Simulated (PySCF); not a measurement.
Lewis adducts of B(CH3)3. Gas-phase values, no solvent. One relaxed conformer stands for each flexible species; it need not be the lowest. Strings in code marks are SMILES.

The charge on the central atom (Mulliken) from two functionals at the same geometries (B3LYP-D3(BJ)/def2-SVP), both in PySCF: PBE-D3(BJ)/def2-TZVP and M06-2X/def2-TZVP. 

```json
[
 {"species": "adduct with H2O", "PBE-D3(BJ)/def2-TZVP (e)": "-0.04"},
 {"species": "adduct with N(CH3)3 ([B(CH3)3(N(CH3)3)])", "PBE-D3(BJ)/def2-TZVP (e)": "-0.07"},
 {"species": "adduct with O(CH3)2 ([B(CH3)3(O(CH3)2)])", "PBE-D3(BJ)/def2-TZVP (e)": "0.05"},
 {"species": "adduct with CO", "PBE-D3(BJ)/def2-TZVP (e)": "0.02"},
 {"species": "adduct with pyridine ([B(CH3)3(pyridine)])", "PBE-D3(BJ)/def2-TZVP (e)": "-0.02"},
 {"species": "adduct with NCH ([B(CH3)3(NCH)])", "PBE-D3(BJ)/def2-TZVP (e)": "0.02"},
 {"species": "adduct with CH3CN", "PBE-D3(BJ)/def2-TZVP (e)": "0.03"},
 {"species": "adduct with H2S ([B(CH3)3(H2S)])", "PBE-D3(BJ)/def2-TZVP (e)": "0.08"},
 {"species": "adduct with CH3OH ([B(CH3)3(CH3OH)])", "PBE-D3(BJ)/def2-TZVP (e)": "0.02"},
 {"species": "adduct with S(CH3)2 ([B(CH3)3(S(CH3)2)])", "PBE-D3(BJ)/def2-TZVP (e)": "0.04"}
]
```

Problem. What does M06-2X/def2-TZVP give for each?

Solution. 
- adduct with H2O: 0.07
- adduct with N(CH3)3 ([B(CH3)3(N(CH3)3)]): 0.15
- adduct with O(CH3)2 ([B(CH3)3(O(CH3)2)]): 0.22
- adduct with CO: 0.06
- adduct with pyridine ([B(CH3)3(pyridine)]): 0.16
- adduct with NCH ([B(CH3)3(NCH)]): 0.09
- adduct with CH3CN: 0.10
- adduct with H2S ([B(CH3)3(H2S)]): 0.10
- adduct with CH3OH ([B(CH3)3(CH3OH)]): 0.15
- adduct with S(CH3)2 ([B(CH3)3(S(CH3)2)]): 0.18
Over these rows, drawn at random from the members with no instability flagged (it was tested for open shells, ions and some series alone), PBE minus M06-2X: mean -0.11 e, from -0.21 e to -0.02 e.
